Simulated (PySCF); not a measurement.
Orbital energies, ionisation energy and electron affinity

Compound: Au(CO)Br, CAuBrO (singlet state).
Bonds: Au1–C2, Au1–Br4, C2–O3.

Level: CAM-B3LYP/def2-SVPD (PySCF). Frontier orbitals with their largest atomic shares (Löwdin; up to four atoms above 4 %):

```json
{"orbital": "HOMO−3", "ε (eV)": "-11.64", "main atoms": "Au1 49 %, Br4 32 %, C2 14 %, O3 4 %"}
{"orbital": "HOMO−2", "ε (eV)": "-10.27", "main atoms": "Br4 49 %, Au1 46 %, C2 4 %"}
{"orbital": "HOMO−1", "ε (eV)": "-9.02", "main atoms": "?"}
{"orbital": "HOMO", "ε (eV)": "-9.02", "main atoms": "?"}
{"orbital": "LUMO", "ε (eV)": "-1.46", "main atoms": "C2 41 %, O3 28 %, Au1 26 %, Br4 5 %"}
{"orbital": "LUMO+1", "ε (eV)": "-1.46", "main atoms": "C2 41 %, O3 28 %, Au1 26 %, Br4 5 %"}
{"orbital": "LUMO+2", "ε (eV)": "0.68", "main atoms": "Au1 47 %, Br4 37 %, C2 9 %, O3 7 %"}
```

Question: What vertical ionisation energy does ΔSCF give, and how far is −ε(HOMO) from it?

Answer: ΔSCF: 10.02 eV (967 kJ/mol; threshold wavelength 124 nm); ⟨S²⟩ of the doublet left behind is 0.753, against 0.75 for a pure doublet. −ε(HOMO) is 9.02 eV, 1.00 eV below it. For the exact functional −ε(HOMO) would equal the first vertical ionisation energy; CAM-B3LYP (range-separated hybrid) falls short of its own ΔSCF value by 10 %. Holes in the HOMO−1 and HOMO−2 were tried too where these lie within 1.2 eV of the HOMO; the lowest converged state counts.

Question: On which atoms does the HOMO lie?

Answer: HOMO: Br4 87 %, Au1 10 %; HOMO−1: Br4 87 %, Au1 10 %. These 2 orbitals lie within 0.02 eV of one another; within a degenerate set any mixture serves as well, and the shares of a single orbital can change with the mixture. The HOMO−2 lies 1.25 eV lower.

Question: And the vertical electron affinity, the fundamental gap, Mulliken's electronegativity and the hardness (with the factor ½)?

Answer: EA = 0.61 eV by ΔSCF (−ε(LUMO) = 1.46 eV). IE − EA = 9.41 eV against an orbital gap of 7.56 eV; (IE + EA)/2 = 5.31 eV; (IE − EA)/2 = 4.71 eV. Parr's electrophilicity index (IE + EA)²/[8(IE − EA)] is 1.50 eV.

Question: The lowest singlet excitation (vertical TDDFT, same level) lies at 4.72 eV. How far is it below IE − EA?

Answer: IE − EA = 9.41 eV, so by 4.69 eV.

Question: What total energies stand behind the ΔSCF value?

Answer: E(N) = -2822.93252 Eh and E(N − 1) = -2822.56426 Eh at the same geometry, 0.36826 Eh apart. With one more electron, E(N + 1) = -2822.95477 Eh.

Question: How many of the 10 lowest singlet excitations (vertical TDDFT, same level) lie below the ionisation energy?

Answer: All 10; they run from 4.72 to 6.23 eV.

Question: With α = 68.9 au, estimate the like-pair dispersion coefficient by London's formula C6 = (3/4)α²I.

Answer: I = 0.3683 Eh, so C6 ≈ 1310 au, a rough estimate.

Geometry: PBE0-D3(BJ)/def2-SVP; no solvent, vibrations or thermal averaging. Atoms past krypton carry effective core potentials; spin–orbit coupling is left out. The calculation is non-relativistic apart from the core potentials, for bromine too.

These values come from a run that also computed excited states and ΔSCF ions. Hardware: one thread of an x86-64 server, no GPU (shared host). Cost: 32 s of wall time.
